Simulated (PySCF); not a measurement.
## Two-component Hartree-Fock for Mt(82+) (meitnerium, charge +82)

Start: [Ar] 3d9; 3d3/2 filled at m_j = -1/2, +1/2, +3/2; 3d5/2 filled at m_j = -5/2, -3/2, -1/2, +1/2, +3/2, +5/2. Calculated with PySCF 2.14 in an uncontracted even-tempered set (14 s from 35 bohr⁻², ratio 2.8; 13 p from 45 bohr⁻², ratio 2.8; 8 d from 45 bohr⁻², ratio 2.8; 3 f from 160 bohr⁻², ratio 3): generalised Hartree-Fock with the X2C-1e Hamiltonian and a Gaussian nucleus; one run each with spin-orbit coupling (SO) screened by Boettger's factors, then bare. This is a chosen level, not necessarily the ground level.

```json
{"spinor shell": "1s1/2", "electrons": "2", "ε, screened SO (eV)": "-184944.1", "ε, bare SO (eV)": "-184933.1", "weight of nominal j (bare SO)": "1.000", "rms radius, bare SO (bohr)": "0.0114"}
{"spinor shell": "2s1/2", "electrons": "2", "ε, screened SO (eV)": "-42327.9", "ε, bare SO (eV)": "-42325.0", "weight of nominal j (bare SO)": "1.000", "rms radius, bare SO (bohr)": "0.0466"}
{"spinor shell": "2p1/2", "electrons": "2", "ε, screened SO (eV)": "-41306.6", "ε, bare SO (eV)": "-41518.3", "weight of nominal j (bare SO)": "1.000", "rms radius, bare SO (bohr)": "0.0380"}
{"spinor shell": "2p3/2", "electrons": "4", "ε, screened SO (eV)": "-31988.7", "ε, bare SO (eV)": "-31952.7", "weight of nominal j (bare SO)": "1.000", "rms radius, bare SO (bohr)": "0.0502"}
{"spinor shell": "3s1/2", "electrons": "2", "ε, screened SO (eV)": "-15572.0", "ε, bare SO (eV)": "-15571.2", "weight of nominal j (bare SO)": "1.000", "rms radius, bare SO (bohr)": "0.118"}
{"spinor shell": "3p1/2", "electrons": "2", "ε, screened SO (eV)": "-15111.5", "ε, bare SO (eV)": "-15163.2", "weight of nominal j (bare SO)": "1.000", "rms radius, bare SO (bohr)": "0.111"}
{"spinor shell": "3d3/2", "electrons": "3", "ε, screened SO (eV)": "-12116.3", "ε, bare SO (eV)": "-12145.1", "weight of nominal j (bare SO)": "1.000", "rms radius, bare SO (bohr)": "0.113"}
{"spinor shell": "3d5/2", "electrons": "6", "ε, screened SO (eV)": "-11684.8", "ε, bare SO (eV)": "-11668.6", "weight of nominal j (bare SO)": "1.000", "rms radius, bare SO (bohr)": "0.118"}
```

(1) Where does 3p3/2 lie, and what is the 3p spin-orbit splitting (bare SO)?

| quantity | screened SO | bare SO |
| --- | --- | --- |
| E (hartree) | -36536.30065 | -36549.18226 |
| M_J | 3/2 | 3/2 |
| ⟨J²⟩ | 3.750 | 3.750 |
| ⟨L²⟩ | 6.399 | 6.419 |
| ⟨S²⟩ | 1.149 | 1.169 |

Each row is a mean over spinors that exchange with the open shell spreads, by up to 45.137 eV (3p1/2).

Breit and QED terms are absent; they matter most for the inner s and p1/2 levels.

Densities and radii are taken from the X2C orbitals without a picture-change correction, which distorts them close to the nucleus.

## Answers

(1) At -12725.6 eV, 2437.6 eV above 3p1/2.
